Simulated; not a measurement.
Results of a calculation; reference values are marked as such.
Task: Level of theory: Dirac Kohn-Sham, PBE, spin-unpolarised, spherical densities, finite nucleus; open shells are shared between the two j in proportion to 2j + 1; Fermi nuclear charge, rms radius of each element as measured or else 0.836 A^(1/3) + 0.57 fm (a radial shooting solver on a logarithmic mesh with Libxc functionals). Each species is in its NIST ground configuration. Rank Tl3+, Hf3+, Rn3+, Ta3+, Pt3+, Hg3+, Bi3+, Ir3+, W3+, Re3+, Os3+, Au3+, Po3+, At3+, Pb3+ by mean radius of the outermost orbital (bohr), largest first.

Result: Po3+ 2.43, At3+ 2.32, Rn3+ 2.22, Pb3+ 2.10, Bi3+ 2.02, Hf3+ 1.96, Ta3+ 1.86, W3+ 1.78, Re3+ 1.70, Os3+ 1.63, Ir3+ 1.56, Pt3+ 1.51, Au3+ 1.45, Hg3+ 1.41, Tl3+ 1.36.

Timing: 30 timed runs behind this took 0.14 to 0.2 s of wall time each (median 0.17 s), on one thread (processor not recorded).
